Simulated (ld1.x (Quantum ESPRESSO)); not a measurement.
# LDA (PZ) PAW dataset for Hf (Z = 72), fully relativistic all-electron reference.

- Element: Hf
- Generator: ld1.x (Quantum ESPRESSO) 7.5
- Type: PAW
- Functional: LDA (PZ)
- Relativity: fully relativistic
- Frozen core: [Xe] 4f14
- Valence charge: 4
- Reference configuration: 5d2 6s0 6p0 (charge +2)
- Partial waves: 6s (bound, empty): rcut 2.05, rcutus 2.60 bohr; 6s channel at -0.55 Ry: rcut 2.05, rcutus 2.60 bohr; 6p (bound, empty): rcut 2.80, rcutus 3.65 bohr; 6p channel at -0.5 Ry: rcut 2.80, rcutus 3.65 bohr; 5d (bound): rcut 2.20, rcutus 2.45 bohr; 5d channel at -0.35 Ry: rcut 2.20, rcutus 2.45 bohr
- Local potential: all-electron potential smoothed inside 3.40 bohr (lloc = -1)
- Core correction: Bessel-smoothed model core, default radius (core density twice the valence density)
- Augmentation charge: BESSEL, radius 1.65 bohr

Open shells are filled in proportion to 2j + 1 (rel_dist='average').

What the tests gave:

| Property | Result |
| --- | --- |
| Configuration tests | test run stopped at test 1 of 7 (negative rho) |

The ghost test of this file was not conclusive.

Generation and tests took about 1.9 s on one core of a shared server CPU.
